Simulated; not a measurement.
Species: Ni2+. Configuration: [Ar] 3d8. All-electron calculation, Dirac Kohn-Sham, PBEsol, spin-unpolarised, spherical densities, point nucleus; open shells are shared between the two j in proportion to 2j + 1; speed of light set to 205.554 atomic units (1.5 times the physical value, a model run). Program: a radial shooting solver on a logarithmic mesh with Libxc functionals.

Spin-orbit splittings of the eigenvalues, e(l+1/2) - e(l-1/2), with zeta = 2 splitting/(2l+1) and mean radii in bohr:

2p: occ. 6; splitting (eV) 7.659; zeta (eV) 5.106; <r> j=l-1/2 0.2152; <r> j=l+1/2 0.2166
3p: occ. 6; splitting (eV) 0.9633; zeta (eV) 0.6422; <r> j=l-1/2 0.7789; <r> j=l+1/2 0.7833
3d: occ. 8; splitting (eV) 0.1099; zeta (eV) 0.04397; <r> j=l-1/2 0.9636; <r> j=l+1/2 0.9662

Timing: the calculation behind this needed 0.11 s of wall time on one thread (processor not recorded).
